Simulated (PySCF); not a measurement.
Atomic charges against the basis set

C₇H₇N.
Geometry (PBE0-D3(BJ)/def2-SVP, Å), atoms numbered from 1 in this order:
```xyz
15
C7H7N angstrom
C      2.8533    0.0951    0.4342
C      1.8246   -0.6885    0.0952
C      0.4304   -0.2261    0.0296
C     -0.5916   -1.1167   -0.3327
C     -1.9037   -0.6579   -0.3871
C     -2.1597    0.6748   -0.0796
C     -1.0761    1.4853    0.2697
N      0.1751    1.0559    0.3239
H      2.6812    1.1457    0.6828
H      3.8743   -0.2909    0.4706
H      1.9919   -1.7416   -0.1541
H     -0.3502   -2.1561   -0.5668
H     -2.7161   -1.3336   -0.6664
H     -3.1716    1.0839   -0.1077
H     -1.2397    2.5410    0.5183
```

PBE0 throughout (PySCF), one geometry, spherical d and f functions. Geometry: PBE0-D3(BJ)/def2-SVP, one conformer, isolated molecule. The first 7 of 15 kinds of atom are listed.

Mulliken charges (e):

| basis | functions | C1 | C2 | C3 | C4 | C5 | C6 | C7 |
| --- | --- | --- | --- | --- | --- | --- | --- | --- |
| STO-3G | 47 | -0.153 | -0.085 | +0.081 | -0.087 | -0.079 | -0.090 | +0.006 |
| pcSseg-0 | 86 | -0.370 | -0.212 | +0.136 | -0.200 | -0.197 | -0.301 | +0.109 |
| 6-31G | 86 | -0.352 | -0.108 | +0.157 | -0.161 | -0.157 | -0.173 | -0.007 |
| 6-31G* | 126 | -0.385 | -0.145 | +0.263 | -0.214 | -0.136 | -0.197 | +0.003 |
| cc-pVDZ | 147 | +0.024 | -0.088 | +0.102 | -0.022 | +0.060 | -0.075 | +0.105 |
| def2-SVP | 147 | -0.029 | -0.045 | +0.004 | -0.038 | +0.040 | -0.067 | +0.056 |
| pcSseg-1 | 171 | -0.087 | -0.225 | +0.167 | -0.108 | -0.007 | -0.187 | +0.147 |
| aug-cc-pVDZ | 247 | +0.292 | +1.299 | +0.255 | +1.477 | -0.093 | +1.028 | +0.008 |
| 6-311+G(2d,p) | 258 | -0.328 | -0.139 | +0.503 | -0.126 | -0.424 | +0.085 | -0.143 |
| def2-TZVP | 290 | -0.237 | -0.237 | +0.299 | -0.207 | -0.112 | -0.099 | -0.074 |

IAO charges (e):

```json
{"basis": "STO-3G", "functions": "47", "C1": "-0.238", "C2": "-0.151", "C3": "+0.057", "C4": "-0.144", "C5": "-0.126", "C6": "-0.153", "C7": "-0.057"}
{"basis": "pcSseg-0", "functions": "86", "C1": "-0.268", "C2": "-0.155", "C3": "+0.107", "C4": "-0.174", "C5": "-0.124", "C6": "-0.183", "C7": "-0.020"}
{"basis": "6-31G", "functions": "86", "C1": "-0.285", "C2": "-0.154", "C3": "+0.114", "C4": "-0.178", "C5": "-0.126", "C6": "-0.183", "C7": "-0.027"}
{"basis": "6-31G*", "functions": "126", "C1": "-0.275", "C2": "-0.153", "C3": "+0.132", "C4": "-0.175", "C5": "-0.116", "C6": "-0.181", "C7": "-0.001"}
{"basis": "cc-pVDZ", "functions": "147", "C1": "-0.280", "C2": "-0.155", "C3": "+0.132", "C4": "-0.178", "C5": "-0.119", "C6": "-0.184", "C7": "-0.003"}
{"basis": "def2-SVP", "functions": "147", "C1": "-0.269", "C2": "-0.152", "C3": "+0.130", "C4": "-0.174", "C5": "-0.116", "C6": "-0.181", "C7": "-0.001"}
{"basis": "pcSseg-1", "functions": "171", "C1": "-0.278", "C2": "-0.155", "C3": "+0.130", "C4": "-0.180", "C5": "-0.119", "C6": "-0.186", "C7": "-0.003"}
{"basis": "aug-cc-pVDZ", "functions": "247", "C1": "-0.290", "C2": "-0.159", "C3": "+0.135", "C4": "-0.182", "C5": "-0.121", "C6": "-0.189", "C7": "-0.003"}
{"basis": "6-311+G(2d,p)", "functions": "258", "C1": "-0.290", "C2": "-0.159", "C3": "+0.135", "C4": "-0.182", "C5": "-0.121", "C6": "-0.189", "C7": "-0.002"}
{"basis": "def2-TZVP", "functions": "290", "C1": "-0.290", "C2": "-0.158", "C3": "+0.136", "C4": "-0.182", "C5": "-0.120", "C6": "-0.189", "C7": "-0.001"}
```

Hirshfeld charges (e):

| basis | functions | C1 | C2 | C3 | C4 | C5 | C6 | C7 |
| --- | --- | --- | --- | --- | --- | --- | --- | --- |
| STO-3G | 47 | -0.042 | -0.031 | +0.065 | -0.031 | -0.015 | -0.030 | +0.037 |
| pcSseg-0 | 86 | -0.075 | -0.054 | +0.059 | -0.054 | -0.030 | -0.053 | +0.018 |
| 6-31G | 86 | -0.080 | -0.053 | +0.060 | -0.053 | -0.031 | -0.053 | +0.018 |
| 6-31G* | 126 | -0.081 | -0.053 | +0.061 | -0.052 | -0.029 | -0.053 | +0.020 |
| cc-pVDZ | 147 | -0.083 | -0.056 | +0.059 | -0.054 | -0.031 | -0.055 | +0.017 |
| def2-SVP | 147 | -0.084 | -0.057 | +0.061 | -0.054 | -0.031 | -0.056 | +0.019 |
| pcSseg-1 | 171 | -0.084 | -0.058 | +0.059 | -0.054 | -0.032 | -0.056 | +0.018 |
| aug-cc-pVDZ | 247 | -0.089 | -0.060 | +0.054 | -0.055 | -0.035 | -0.059 | +0.016 |
| 6-311+G(2d,p) | 258 | -0.085 | -0.060 | +0.051 | -0.054 | -0.034 | -0.057 | +0.016 |
| def2-TZVP | 290 | -0.088 | -0.059 | +0.055 | -0.054 | -0.034 | -0.058 | +0.016 |

Q: Which scheme is steadiest as the basis changes?

A: Largest range over the bases for any column: Hirshfeld 0.05 e, IAO 0.08 e, Mulliken 1.69 e. Hirshfeld charges move least and Mulliken charges most, counted in e. Without the minimal STO-3G basis the ranges are Hirshfeld 0.01, IAO 0.03, Mulliken 1.69 e.

Q: How much do the charges still move between the two largest bases, 6-311+G(2d,p) and def2-TZVP?

A: At most, over all atoms: Mulliken 0.312 e, IAO 0.001 e, Hirshfeld 0.004 e.

Q: What do the same runs give for the total energy, the frontier levels and the dipole moment?

A: 
```csv
basis,energy (Eh),HOMO (eV),LUMO (eV),μ (D)
STO-3G,-321.2986,-4.72,1.46,1.63
pcSseg-0,-324.5683,-6.96,-1.28,2.04
6-31G,-325.2108,-6.63,-0.98,2.04
6-31G*,-325.2917,-6.55,-0.98,1.79
cc-pVDZ,-325.3210,-6.69,-1.16,1.72
def2-SVP,-325.0649,-6.78,-1.24,1.79
pcSseg-1,-325.2560,-6.85,-1.36,1.84
aug-cc-pVDZ,-325.3353,-6.81,-1.41,1.84
"6-311+G(2d,p)",-325.3827,-6.81,-1.41,1.86
def2-TZVP,-325.4094,-6.80,-1.37,1.82
```

The dipole is fixed by the density alone, so its range of 0.41 D shows that the density itself changes with the basis, not only its division among atoms.

Time and hardware: 10 timed runs behind this (inputs of 15 atoms) took 7.3 to 63 s of wall time each (median 20 s), on one thread (processor not recorded). Among them: PBE0/STO-3G NMR shielding, 7.3 s; PBE0/6-31G NMR shielding, 15 s; PBE0/pcSseg-1 NMR shielding, 20 s; PBE0/cc-pVDZ NMR shielding, 20 s; PBE0/aug-cc-pVDZ NMR shielding, 43 s; PBE0/6-311+G(2d,p) NMR shielding, 63 s. Each time covers all that its run computed.
